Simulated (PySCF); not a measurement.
**BAt: one state, many levels of theory**

State: ¹Σ⁺ (singlet), closed shell. Set-up: PySCF, scalar-relativistic core potentials, basis sets B cc-pVDZ, At cc-pVDZ-PP with ECP60. De refers to B + At in their high-spin ground configurations, without counterpoise correction. A positive dipole means B(−)At(+).

| Level | Re (Å) | ωe (cm⁻¹) | De (eV) | μ (D) |
| --- | --- | --- | --- | --- |
| RHF | 2.268 | 524 | 1.84 | 0.69 |
| RHF-MP2 | 2.241 | 551 | 3.15 | n/a |
| RHF-SCS-MP2 | 2.249 | 541 | 2.99 | n/a |
| RHF-CCSD | 2.258 | 536 | 2.94 | n/a |
| RHF-CCSD(T) | 2.259 | 535 | 3.11 | n/a |
| LDA | 2.236 | 544 | 4.28 | 1.47 |
| PBE | 2.262 | 527 | 3.71 | 1.40 |
| r²SCAN | 2.257 | 532 | 3.44 | 1.31 |
| PBE0 | 2.243 | 544 | 3.42 | 1.27 |
| r²SCAN0 | 2.244 | 544 | 3.22 | 1.18 |
| M06-2X | 2.237 | 542 | 3.09 | 0.76 |
| LC-ωPBE | 2.209 | 571 | 2.99 | 1.43 |

(1) Which functional lies closest to RHF-CCSD(T) in De, which farthest, and by how much do they differ from it?

(2) What does a quarter of exact exchange do here, going from r²SCAN to r²SCAN0?

(3) What does the gradient correction do here, going from LDA to PBE?

Correlated steps freeze 5 core orbitals. Correlated levels converge slowly with the basis: in double zeta they bind strong bonds too weakly, by up to about 1 eV, and carry superposition errors of some tenths. These are scalar-relativistic numbers at best; spin–orbit coupling would shift them, the dissociation energy most. Where the molecule has an RHF reference, its open-shell atoms are computed with UHF.

Answers

(1) Closest is M06-2X (-2.2 pm in Re, +1.3 % in ωe, -0.02 eV in De against RHF-CCSD(T) in the same basis), farthest LDA (-2.3 pm in Re, +1.7 % in ωe, +1.17 eV in De). CCSD(T) converges more slowly with the basis than the functionals do and binds too weakly in this one, so the order can change at the basis-set limit.

(2) r²SCAN0 less r²SCAN: -1.3 pm in Re, +2.3 % in ωe, -0.22 eV in De. Exact exchange removes part of the self-interaction that spreads semilocal densities, and in most molecules shortens and stiffens the bond and lowers De.

(3) PBE less LDA: +2.6 pm in Re, -3.1 % in ωe, -0.57 eV in De. The gradient correction favours the more uneven density of free atoms, so it tends to lengthen bonds and takes away much of the overbinding of LDA; so it does here.
